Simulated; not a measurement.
Species: the xenon ion Xe3+. Configuration: [Kr] 4d(3/2: 4, 5/2: 5) 5s2 5p(1/2: 2, 3/2: 2) (not the ground configuration). All-electron calculation, Dirac Kohn-Sham, BLYP, spin-unpolarised, spherical densities, finite nucleus; Fermi nuclear charge, rms radius 4.7859 fm. Program: a radial shooting solver on a logarithmic mesh with Libxc functionals.

Normalised radial functions P(r) = r R(r) (large component), r in bohr:

| r | 4p1/2 | 4d3/2 | 5p3/2 |
|---|---|---|---|
| 0.001628 | 0.0067 | 0.0000 | 0.0009 |
| 0.002488 | 0.0118 | 0.0001 | 0.0021 |
| 0.003772 | 0.0213 | 0.0002 | 0.0045 |
| 0.005764 | 0.0396 | 0.0006 | 0.0097 |
| 0.008737 | 0.0734 | 0.0017 | 0.0203 |
| 0.01335 | 0.1352 | 0.0052 | 0.0411 |
| 0.02024 | 0.2349 | 0.0151 | 0.0766 |
| 0.03093 | 0.3740 | 0.0429 | 0.1296 |
| 0.04688 | 0.4945 | 0.1104 | 0.1814 |
| 0.07164 | 0.4507 | 0.2546 | 0.1786 |
| 0.1086 | 0.0637 | 0.4765 | 0.0459 |
| 0.1659 | -0.5647 | 0.6578 | -0.1948 |
| 0.2515 | -0.6976 | 0.4813 | -0.2631 |
| 0.3844 | 0.2366 | -0.2561 | 0.0906 |
| 0.5827 | 1.2584 | -1.0481 | 0.4309 |
| 0.8903 | 1.0837 | -1.1093 | 0.0542 |
| 1.35 | 0.3582 | -0.5602 | -0.6580 |
| 2.062 | 0.0394 | -0.1272 | -0.7799 |
| 3.126 | 0.0011 | -0.0106 | -0.3495 |
| 4.777 | 0.0000 | -0.0002 | -0.0529 |

4p1/2: eigenvalue -191.19 eV, 2 radial nodes at r = 0.114, 0.355 bohr, <r> = 0.740 bohr, 90 % of the charge inside 1.08 bohr. 4d3/2: eigenvalue -101.02 eV, 1 radial node at r = 0.340 bohr, <r> = 0.852 bohr, 90 % of the charge inside 1.29 bohr. 5p3/2: eigenvalue -38.087 eV, 3 radial nodes at r = 0.118, 0.355, 0.918 bohr, <r> = 1.98 bohr, 90 % of the charge inside 2.86 bohr.

Time and hardware: the run behind this took 0.09 s (wall time) on one thread (processor not recorded).
